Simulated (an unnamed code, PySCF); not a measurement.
This PySCF input computes a CCSD(T)/cc-pVDZ energy:

```python
from pyscf import gto, scf, mp, cc as ccmod

mol = gto.M(
    atom='''
    N    -0.00000000   -0.00000000   -0.67553031
    O     0.00000000    0.00000000    0.59108902
    ''',
    basis='cc-pvdz',
    charge=-1,
    spin=2,
    symmetry='C2v',
    verbose=4,
)

mf = scf.UHF(mol)
mf.conv_tol = 1e-10
mf.max_cycle = 100
mf.kernel()
mp2 = mp.MP2(mf, frozen=2).run()
cc = ccmod.CCSD(mf, frozen=2)
cc.max_cycle = 100
cc.kernel()
et = cc.ccsd_t()
print(f'E(CCSD(T)) = {cc.e_tot + et:.9f}')
```

Problem. Write the same calculation for the unnamed code and say what it gives.

Solution. 
Unnamed-code input:
```yaml
crystal:
  periodic: [false, false, false]
  atoms:
    - {symbol: N, position_ang: [-0.00000000, -0.00000000, -0.67553031]}
    - {symbol: O, position_ang: [0.00000000, 0.00000000, 0.59108902]}
basis:
  gaussian:
    orbitals: cc-pVDZ
total_charge: -1
magnetization: {spin_polarized: true, initial_magnetization: 2}
correlation: {method: ccsd_t, electrons: outside_noble_gas}
```
It gives -129.54667 Eh, and PySCF -129.54667 Eh, a difference of 0.00 mEh, from the treatment of integrals.
